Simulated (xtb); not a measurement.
Input for xtb:
```
$ xtb mol.xyz --gfn 0 --chrg 1 --uhf 1 --etemp 1000 --json

# file mol.xyz
5

F     -1.07551627    -0.28900724    -0.02479725
C     -0.00385664     0.44566374     0.05107919
F      1.08034257    -0.26870898    -0.03912469
H     -0.00338754     1.07247148     1.00968852
H     -0.01690937     1.27299208    -0.74086619
```

Task: Estimate the partial charges in atom order that GFN0-xTB in xtb returns for this input.

Result: F1 -0.11, C2 0.77, F3 -0.11, H4 0.22, H5 0.22

Task: Estimate the total energy (a free energy at this electronic temperature) that GFN0-xTB returns for this input.

Result: -9.0827 Eh
